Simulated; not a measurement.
The cadmium ion Cd+, configuration [Kr] 4d10 5s1 (the NIST ground configuration). Calculated with a radial shooting solver on a logarithmic mesh with Libxc functionals: scalar-relativistic Kohn-Sham, AM05, spin-polarised, spherical densities, finite nucleus; open shells are filled with parallel spins first (spin-orbit coupling, left out, can overturn this in heavy ions); Fermi nuclear charge, rms radius 4.6087 fm.

Unscreened Slater integrals over Kohn-Sham orbitals (eV). They are taken over the spin-up orbitals. Empty in this configuration: 5p.

integral,value
"F0(5s,5s)",9.3602
"F0(5s,4d)",11.450
"G2(5s,4d)",1.8463
"F0(5s,4p)",11.842
"G1(5s,4p)",0.70050
"F0(5s,4s)",11.932
"G0(5s,4s)",0.45951
"F0(5s,5p)",8.1175
"G1(5s,5p)",5.1521
"F0(4d,4d)",19.381
"F2(4d,4d)",9.5257
"F4(4d,4d)",6.1924
"F0(4d,4p)",21.878
"F2(4d,4p)",10.681
"G1(4d,4p)",13.438
"G3(4d,4p)",8.1893
"F0(4d,4s)",22.564
"G2(4d,4s)",9.8812
"F0(4d,5p)",9.2368
"F2(4d,5p)",2.3829
"G1(4d,5p)",0.99675
"G3(4d,5p)",0.80352
"F0(4p,4p)",25.491
"F2(4p,4p)",13.324
"F0(4p,4s)",26.567
"G1(4p,4s)",18.000
"F0(4p,5p)",9.4435
"F2(4p,5p)",1.7158
"G0(4p,5p)",0.31436
"G2(4p,5p)",0.39243
"F0(4s,4s)",27.807
"F0(4s,5p)",9.4948
"G1(4s,5p)",0.42621
"F0(5p,5p)",7.3076
"F2(5p,5p)",3.8899

Cost: the run behind this needed 0.2 s on one thread (processor not recorded).
